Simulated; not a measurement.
Reactions of CH6O2Sn (`OC[O][SnH3]`).

Isolated molecules relaxed with PBE0-D4/def2-TZVP; ΔE leaves out vibrations. CCSD(T)/CBS adds triple-zeta CCSD(T) − MP2 to the extrapolated MP2 energy (def2 sets, frozen cores). This one scheme is used for every species. Functionals use def2-TZVPP. def2 core potentials past Kr. For Br, Se, Sn outer-core shells are correlated without core-valence functions, which leaves a few kJ/mol of doubt a bond. Scalar relativity is left out up to krypton. One conformer a species, not always the lowest. Close contacts that the SMILES don't draw, and that count in the energies: Sn···O 2.65 Å in `CC(=O)[O][SnH3]`.

```tsv
reaction	CCSD/CBS(def2) (eV)	HF/CBS(def2) (eV)	PBE-D4 (eV)	r2SCAN-D4 (eV)
`OC[O][SnH3]` + `CC(=O)O` → `CC(=O)[O][SnH3]` + `OCO`	-0.40	-0.35	-0.40	-0.41
`OC[O][SnH3]` + HBr → `[Br][SnH3]` + `OCO`	-1.05	-1.17	-1.02	-1.03
`OC[O][SnH3]` + `NC=C=O` → `O=C=CNCO` + `[OH][SnH3]`	-0.03	0.03	-0.01	0.00
`OC[O][SnH3]` + `C[Se]CN` → `C[Se][SnH3]` + `NCOCO`	-0.33	-0.47	-0.29	-0.29
`OC[O][SnH3]` + `C=C=C(C)F` → `C=C=[C](F)[SnH3]` + `COCO`	0.91	0.94	0.82	0.89
```

Give the CCSD(T)/CBS values in the same order. (Estimate.)

The calculation gave: -0.43, -1.02, -0.03, -0.30, 0.90 eV.

Largest T1 diagnostic: 0.016, for `CC(=O)[O][SnH3]`.

Wall times of runs on species here: CCSD(T)/def2-TZVPP single point (15 runs), 0.89 s to 4.5 min each. They ran on 2 to 4 threads of various AMD EPYC, Arm Neoverse and Intel Xeon processors (where recorded), plus one NVIDIA H100 GPU for one of the runs. Some shared hosts and GPUs; development build.
